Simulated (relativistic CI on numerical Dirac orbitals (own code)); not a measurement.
Ions with 91 electrons, Pa to Lr12+

Calculated at this level of theory: Dirac-Coulomb-Breit CI, KLI orbitals optimised for each configuration, QED by a radiative potential, unscaled Slater integrals (own radial code, finite nucleus).

CI space (outside the closed core [Xe] 4f14 5d10 6p6): 5f5 6s2, 5f2 6s2 6d 7s2, 5f3 6s2 7s2, 5f4 6s2 7s, 5f5 7s2. The list is cut by size and lacks configurations that can hold low levels.

Energies above each ion's lowest level, in cm⁻¹. Levels are followed by their leading LS label, which can pass from one level to another where the coupling changes.

| Ion | 5f5 6s2 6H°_5/2 | 5f5 6s2 6H°_7/2 | 5f5 6s2 6H°_9/2 | 5f5 6s2 6H°_11/2 | 5f5 6s2 6F°_1/2 | 5f5 6s2 6F°_3/2 | 5f5 6s2 6F°_5/2 |
| --- | --- | --- | --- | --- | --- | --- | --- |
| Pa |  |  |  |  |  |  |  |
| U+ |  |  |  |  |  |  |  |
| Np2+ | 3035.3 | 4999.7 | 7066.7 | 9113.6 | 9465.5 | 9530.0 | 9950.3 |
| Pu3+ | 0.0 | 2697.9 | 5417.7 | 8002.8 | 7906.0 | 7862.8 | 8218.9 |
| Am4+ | 0.0 | 3541.2 | 6967.9 | 10097.9 | 9399.7 | 9203.7 | 9428.9 |
| Cm5+ | ? | ? | ? | ? | ? | ? | ? |
| Bk6+ | 0.0 | 5642.7 | 10669.2 | 14891.4 | 12695.7 | 12058.8 | 11855.8 |
| Cf7+ | 0.0 | 6932.7 | 12853.6 | 17605.5 | 14561.9 | 13642.7 | 13173.5 |
| Es8+ | 0.0 | 8397.6 | 15272.1 | 20526.8 | 16598.0 | 15361.9 | 14613.5 |
| Fm9+ | 0.0 | 10046.0 | 17927.7 | 23644.7 | 18815.1 | 17232.8 | 16205.4 |
| Md10+ | 0.0 | 11883.2 | 20817.6 | 26943.4 | 21219.1 | 19267.8 | 17970.9 |
| No11+ | 0.0 | 13913.4 | 23936.9 | 30407.0 | 23814.2 | 21476.4 | 19925.4 |
| Lr12+ | 0.0 | 16139.6 | 27278.0 | 34021.8 | 26602.4 | 23866.0 | 46561.3 |

Fill in the row of Cm5+.

5f5 6s2 6H°_5/2 0.0, 5f5 6s2 6H°_7/2 4516.9, 5f5 6s2 6H°_9/2 8711.7, 5f5 6s2 6H°_11/2 12389.7, 5f5 6s2 6F°_1/2 10983.2, 5f5 6s2 6F°_3/2 10588.6, 5f5 6s2 6F°_5/2 10622.8 (cm⁻¹).

In the calculation the lowest level changes from 5f2 6s2 6d 7s2 4K_11/2 to 5f3 6s2 7s2 4I°_9/2 at U+; from 5f3 6s2 7s2 4I°_9/2 to 5f4 6s2 7s 6I_7/2 at Np2+; from 5f4 6s2 7s 6I_7/2 to 5f5 6s2 6H°_5/2 at Pu3+.

Between Z = 100 and 103 the energy of 5f5 6s2 6H°_7/2 follows a local power law Z^16.0. For orientation: electrostatic splittings inside a shell grow about linearly with the screened charge, excitations that change n as its square, and fine structure as its fourth power; written in Z itself the exponents are larger, since the screened charge grows faster in proportion.

For Np2+ NIST ASD gives another ground level, 5f5 6H°5/2.

The members near neutrality are the least accurate: they can be off by several eV, miss lower levels of configurations outside the list, or start from a wrong lowest level.

Run times: 13 timed runs behind this took 0.51 to 1 s of wall time each (median 0.54 s), on one thread (processor not recorded).
